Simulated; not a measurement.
Reaction (substitution at a C–N bond): `NCO[SiH2]N` + H–F → `N[SiH2]OCF` + NH₃

Calculated with an electronic-structure code (gas phase, PBE0-D4/def2-TZVP geometries, no zero-point term in ΔE). CBS: MP2 limit from def2 TZ/QZ plus the TZ coupled-cluster correction, frozen cores. This one scheme is used for every species. DFT in def2-TZVPP. B3LYP here is the variant with VWN-RPA as its local correlation; programs differ in this. HSE06 is defined as in plane-wave codes. One conformer a species, not always the lowest.

| level | ΔE (kJ/mol) | difference from CCSD(T)/CBS |
| --- | --- | --- |
| B97M-V | -7.3 | -13.2 |
| HSE06-D4 | 2.3 | -3.6 |
| PBE-QIDH | 4.6 | -1.3 |
| B3LYP | -7.5 | -13.4 |
| r2SCAN0 | -1.8 | -7.7 |
| HSE06 | 0.0 | -5.9 |
| MP2/def2-TZVPP | 9.4 | 3.5 |
| SCS-MP2/def2-TZVPP | 3.9 | -2.0 |
| HF/def2-QZVPP | -11.1 | -17.0 |
| MP2/def2-QZVPP | 10.7 | 4.8 |
| CCSD(T)/CBS | 5.9 | 0 |

Largest T1 diagnostic among the species: 0.011.

In def2-TZVPP, CCSD(T) changes the Hartree–Fock value by +14.5 kJ/mol (the triples alone add +1.2 kJ/mol) and MP2 changes it by +20.3 kJ/mol. From r2SCAN to r2SCAN0 (25 % exact exchange), in def2-TZVPP and without D4, ΔE moves by +3.3 kJ/mol. Leaving LDA and LC-ωPBE aside and taking each functional with its dispersion term where it has one, the values spread over 11.9 kJ/mol, from B97M-V to PBE-QIDH. LDA lies +6.1 kJ/mol from PBE without D4.

CCSD(T)/CBS has its own doubt, a few kJ/mol and more with outer-core shells, so smaller differences from it don't rank the levels.

Wall times of runs on species here (2 to 13 atoms): PBE0-D4/def2-TZVPP single point (4 runs), 0.15 to 2.9 s each; PBE0-D4/def2-TZVP vibrational analysis (4 runs), 1.2 s to 2.7 min each. They ran on 2 to 4 threads of various AMD EPYC and Arm Neoverse processors (where recorded). Some hosts were shared, so the times are rough. The program was a development build.
